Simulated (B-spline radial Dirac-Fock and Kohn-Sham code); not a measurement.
Subshell photoionisation cross sections of Pa²⁺ against photon energy

System: protactinium as Pa²⁺, [Rn] 5f2 6d1.

Input file task.json (cfg lists n, l and occupation; rrms is the nuclear radius in fm):

```json
{"items": [{
  "Z": 91,
  "q": 2,
  "cfg": [[1, 0, 2], [2, 0, 2], [2, 1, 6], [3, 0, 2], [3, 1, 6], [3, 2, 10], [4, 0, 2], [4, 1, 6], [4, 2, 10], [4, 3, 14], [5, 0, 2], [5, 1, 6], [5, 2, 10], [5, 3, 2], [6, 0, 2], [6, 1, 6], [6, 2, 1]],
  "A": 231,
  "rrms": 5.6995,
  "do": ["binding", "quiet", "photo"],
  "hv": [27.9, 41.5, 62.5, 67.7, 79.2, 130.0, 168.0, 224.0, 268.0, 453.0, 501.0, 1300.0, 1380.0, 1400.0, 2530.0, 5620.0, 9050.0, 10600.0, 17500.0, 34100.0, 36300.0, 51000.0, 75700.0, 135000.0]
}]}
```

Launch: `python xray_run.py task.json out`

Level of theory: a relativistic central-field model (Hartree-Slater potential of the initial state, Latter tail, multipole expansion of the photon field, Dirac-Fock thresholds); a radial atomic solver. Values are in kb; a dash marks an energy below the computed threshold.

```
hν (eV)   3p1/2     3d3/2     5d3/2     5f5/2     5f7/2
   27.9       –         –         –      1830      2680
   41.5       –         –         –      2460      3360
   62.5       –         –         –      1720      2220
   67.7       –         –         –      1490      1900
   79.2       –         –         –      1040      1300
    130       –         –      2060       135       155
    168       –         –       595      18.4      19.1
    224       –         –       155      5.85      9.14
    268       –         –      93.8      13.6      19.8
    453       –         –      85.3      22.0      29.1
    501       –         –      84.8      20.6      27.0
   1300       –         –      37.4      3.92      4.91
   1380       –         –      34.3      3.39      4.24
   1400       –         –      33.6      3.27      4.09
   2530       –         –      12.0     0.636     0.780
   5620    18.2      58.2      2.00    0.0445    0.0532
   9050    8.98      14.0     0.555   0.00738   0.00867
  10600    6.78      8.53     0.352   0.00395   0.00461
  17500    2.47      1.63    0.0757  0.000499  0.000571
  34100   0.523     0.157   0.00811  2.72e-05  3.00e-05
  36300   0.447     0.125   0.00652  2.05e-05  2.26e-05
  51000   0.188    0.0360   0.00195  4.45e-06  4.79e-06
  75700  0.0656   0.00829  0.000465  7.45e-07  7.80e-07
 135000  0.0134  0.000961  5.58e-05  5.60e-08  5.62e-08
```

At 135000 eV the multipoles beyond E1 give 36.0 % of 3p1/2, 61.3 % of 3d3/2, 60.6 % of 5d3/2, 78.8 % of 5f5/2, 77.8 % of 5f7/2.

Run: 15 s of CPU time on 1 thread of Neoverse-N1 (shared host), peak memory 0.53 GiB.
